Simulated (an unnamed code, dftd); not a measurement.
System: SF, charge 0, doublet. SF (SMILES F[S], doublet).
B3LYP-D3(BJ)/def2-TZVP minimum from the unnamed code:
```xyz
2

S      0.0000     0.0000    -0.5793
F      0.0000     0.0000     1.0299
```
Charge 0, spin multiplicity 2.

Wanted: enthalpy of formation at 298 K (by atomisation, with harmonic B3LYP-D3(BJ) thermal terms and the atoms' measured values of the G2/97 table; no spin-orbit terms), in kJ/mol. Radicals and triplets start from unrestricted determinants; spin-orbit coupling is neglected. Correlated methods leave the cores frozen. Rows without X2C or -DK are non-relativistic. CBS(X,Y): correlation extrapolated as X^-3, Hartree-Fock from the larger set (Q,5: extrapolated as (X+1)exp(-9√X)). A bracket is a step between two methods taken in the basis named. The functionals are non-relativistic, so their misses hold any scalar relativity. Double hybrids freeze cores in their MP2 part. '+ core + X2C': CCSD(T) terms for core correlation (cc-pwCVTZ, 1s frozen past Ne) and scalar relativity (cc-pVTZ-DK).

| level | program | enthalpy of formation at 298 K (kJ/mol) | difference against the last row |
|---|---|---|---|
| PBE0-D4/def2-TZVPD | unnamed code + dftd4 | 2.6 | 1.0 |
| wB97M-V/def2-TZVPD | unnamed code | -8.3 | -9.9 |
| B2PLYP-D4/def2-TZVPD | unnamed code + dftd4 | 5.7 | 4.1 |
| CCSD/cc-pV(5+d)Z | unnamed code | 27.8 | 26.2 |
| CCSD(T)/cc-pV(D+d)Z | unnamed code | 92.7 | 91.1 |
| CCSD(T)/cc-pV(T+d)Z | unnamed code | 33.6 | 32.0 |
| CCSD(T)/cc-pV(Q+d)Z | unnamed code | 14.8 | 13.2 |
| CCSDT(Q)/cc-pV(D+d)Z | unnamed code | 90.5 | 88.9 |
| CCSDT(Q)/cc-pV(T+d)Z | unnamed code | 32.5 | 30.9 |
| CCSD(T)/CBS(cc-pV(Q+d)Z,cc-pV(5+d)Z) + [CCSDT(Q) - CCSD(T)]/cc-pV(Q+d)Z + core + X2C | unnamed code | 1.4 | -0.2 |
| CCSD(T)/CBS(cc-pV(Q+d)Z,cc-pV(5+d)Z) + [CCSDT(Q) - CCSD(T)]/cc-pV(Q+d)Z + [CCSDTQ - CCSDT(Q)]/cc-pV(D+d)Z + core + X2C | unnamed code | 1.6 | 0.0 |
